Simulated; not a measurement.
Reactions of `[CH3][AlH][C](=N)O`.

Computed with an electronic-structure code on PBE0-D4/def2-TZVP structures; ΔE is electronic, products minus reactants. CCSD(T)/CBS is the MP2 limit (def2-TZVPP, def2-QZVPP) plus CCSD(T) − MP2 in def2-TZVPP, frozen cores. This one scheme is used for every species. Functionals use def2-TZVPP. For Se outer-core shells are correlated without core-valence functions, which leaves a few kJ/mol of doubt a bond. Scalar relativity is left out up to krypton. One conformer a species, not always the lowest. Close contacts that the SMILES don't draw, and that count in the energies: H···Al 1.94 Å in `B[Se][AlH][CH3]`.

```tsv
reaction	PBE-D4 (kJ/mol)	CCSD(T)/CBS(def2) (kJ/mol)
`[CH3][AlH][C](=N)O` + H–F → `N=[C](O)[AlH][F]` + CH₄	-175	-179
`[CH3][AlH][C](=N)O` + `[SiH3]S` → `[CH3][AlH][S][SiH3]` + `N=CO`	-130	-132
`[CH3][AlH][C](=N)O` + `B1CN[SiH2]1` → `CN1CB[SiH2]1` + `N=[C](O)[AlH2]`	64	69
`[CH3][AlH][C](=N)O` + H₂O → `[CH3][AlH][OH]` + `N=CO`	-137	-142
`[CH3][AlH][C](=N)O` + H₂Se → `[CH3][AlH][C](=N)[SeH]` + H₂O	9	3
`[CH3][AlH][C](=N)O` + `O[SiH2]O` → `[CH3][AlH][O][SiH2]O` + `N=CO`	-154	-167
`[CH3][AlH][C](=N)O` + H₂ → `N=[C](O)[AlH2]` + CH₄	-18	-21
`[CH3][AlH][C](=N)O` + H₂O → `N=C(O)O` + `[CH3][AlH2]`	27	39
`[CH3][AlH][C](=N)O` + H₂S → `N=[C](O)[AlH][SH]` + CH₄	-116	-115
`[CH3][AlH][C](=N)O` + `B[SeH]` → `B[Se][AlH][CH3]` + `N=CO`	-130	-131
```

Largest T1 diagnostic: 0.015, for `N=[C](O)[AlH][F]`.

Wall times of runs on species here (2 to 13 atoms): PBE-D4/def2-TZVPP single point (23 runs), 0.1 to 3.4 s each; CCSD(T)/def2-TZVPP single point (23 runs), 0.1 s to 3.8 min each. They ran on 2 to 4 threads of various AMD EPYC, Arm Neoverse and Intel Xeon processors (where recorded). Some hosts were shared with other jobs. The program was a development build.
